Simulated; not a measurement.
Pulling on the Si1–F3 bond in FHSi (SMILES F[SiH]) (multiplicity 1 held, fragments rigid). Energies count from the point at 1.620 Å.
Geometry at that point (charge 0, multiplicity 1):
```xyz
3

Si    -0.207    -0.345     0.450
H     -1.003    -1.195    -0.556
F      0.434     0.670    -0.638
```

R- and RO- levels are restricted; in cc, def2 and unpolarised 6-31G sets they are followed outwards from rest. U- levels take the lowest unrestricted solution at each point, which mixes spins at long bonds. Levels need not reach the same state.

Correlated levels freeze the cores.

Run with Gaussian orbitals. Each number belongs to the level named beside it.

One of these levels gives 4.966 eV for the energy at R = 5.184 Å. Which?
A) R-CCSDT(Q)/cc-pV(D+d)Z
B) R-MP2/cc-pV(D+d)Z
C) U-MP2/cc-pV(D+d)Z

A, R-CCSDT(Q)/cc-pV(D+d)Z. The others give 7.405 (R-MP2/cc-pV(D+d)Z), 5.647 (U-MP2/cc-pV(D+d)Z). This far out the closed-shell reference breaks down: R-MP2 ends too high and the perturbative (Q) term pulls R-CCSDT(Q) too low, so both values show a failure of the method and not the bond's true energy.

Doubts at one or more of the structures used: a restricted determinant that unrestricted orbitals would lower (R-MP2/cc-pV(D+d)Z, R-CCSDT(Q)/cc-pV(D+d)Z); a spin-contaminated determinant (U-MP2/cc-pV(D+d)Z); other coupled-cluster roots lie near (R-CCSDT(Q)/cc-pV(D+d)Z); T1 above 0.05 (R-CCSDT(Q)/cc-pV(D+d)Z).
